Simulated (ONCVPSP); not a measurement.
# U: one change to an ONCV potential, before and after

U (Z = 92), optimised norm-conserving Vanderbilt (ONCV), made with ONCVPSP 4.0.1 (PBE, scalar-relativistic). Core [Xe] 4f14 5d10, reference 5f3 6s2 6p6 6d1 7s2. Waves: 6s+7s: rc 2.50 bohr, ncon 4, nbas 8, qcut 3.6 1/bohr, 2 projectors; 6p: rc 2.85 bohr, ncon 4, nbas 8, qcut 5.1 1/bohr, 2 projectors, debl 3.2 Ha; 6d: rc 3.45 bohr, ncon 4, nbas 8, qcut 5.5 1/bohr, 2 projectors, debl 1.5 Ha; 5f: rc 1.75 bohr, ncon 3, nbas 8, qcut 11.6 1/bohr, 2 projectors, debl 0.9 Ha. Local part: polynomial inside 1.30 bohr (lpopt 1, dvloc0 0 Ha). Core correction: Teter function, fcfact 6, rcfact 1.6.

All-electron outer shells of the reference configuration (PBE, scalar-relativistic, ld1.x):

```json
{"shell": "5d", "level (eV)": "-98.98", "outermost node (bohr)": "0.43", "outermost maximum (bohr)": "0.80"}
{"shell": "6s", "level (eV)": "-47.86", "outermost node (bohr)": "0.78", "outermost maximum (bohr)": "1.35"}
{"shell": "6p", "level (eV)": "-23.24", "outermost node (bohr)": "0.89", "outermost maximum (bohr)": "1.61"}
{"shell": "7s", "level (eV)": "-4.23", "outermost node (bohr)": "1.75", "outermost maximum (bohr)": "3.50"}
{"shell": "5f", "level (eV)": "-3.34", "outermost node (bohr)": "0.44", "outermost maximum (bohr)": "1.05"}
{"shell": "6d", "level (eV)": "-2.33", "outermost node (bohr)": "1.07", "outermost maximum (bohr)": "2.41"}
```

Change: functional LDA (Perdew-Zunger).

Cutoffs: the cutoffs (Ha) at which the residual kinetic energy of the hardest occupied pseudo-wave falls to 1 and 0.1 mHa per electron; they do not see the model core or the augmentation charge, which bear on the density cutoff. Errors are all-electron minus pseudo energies relative to the spin-unpolarised reference configuration.

What does the change do?

The potential gets neither clearly harder nor softer (42 Ha and 49 Ha → 43 Ha and 49 Ha); both files keep a bound ghost (s); of the 3 tests that both files solve, the error grows in 0 and shrinks in 3 by more than 15 % and 0.3 meV (median size 7.2 → 5.1 meV).

```csv
quantity,base,changed
"cutoff, loose",42 Ha,43 Ha
"cutoff, tight",49 Ha,49 Ha
loose cutoff by channel,"s 5.6 Ha, p 4.8 Ha, d 5.0 Ha, f 42 Ha","s 5.6 Ha, p 4.8 Ha, d 5.0 Ha, f 43 Ha"
bound ghosts,s,s
GHOST(+) flags under 300 eV,"p at 84.5 eV, d at 103.2 eV","p at 83.9 eV, d at 103.0 eV"
tests with a reliable result,3 of 4,3 of 4
"error for 5f3 6s2 6p6 6d1 7s1, meV [ΔE 6.71 → 6.93 eV]",-7.2,-5.1
"error for 5f3 6s2 6p6 6d1 7s0, meV [ΔE 18.75 → 19.28 eV]",-34,-18
"error for 5f3 6s2 6p6 6d1.5 7s1.5, meV [ΔE 0.97 → 0.98 eV]",-4.8,-4.0
s: phases at 2.53 bohr within 0.05 rad from the reference energy up to (Ha; the scan ends near 5),4.0,4.0
p: phases at 2.89 bohr within 0.05 rad from the reference energy up to (Ha; the scan ends near 5),3.0,3.0
d: phases at 3.50 bohr within 0.05 rad from the reference energy up to (Ha; the scan ends near 5),3.0,3.0
f: phases at 1.78 bohr within 0.05 rad from the reference energy up to (Ha; the scan ends near 5),to the end of the scan,to the end of the scan
"rms error of d²Exc/dni dnj with the model core, mHa",2.78,2.00
```

 A true bound ghost makes a file unfit for plane-wave use even where its test errors are small: the radial tests pick states by their node count and pass the ghost by.

The phases are scanned on a grid, which can step over a narrow ghost, so a range of agreement may be shorter than given.

Of two timed runs behind this, the shorter took 5.9 s of wall time and the longer 6.6 s, on one thread (processor not recorded).
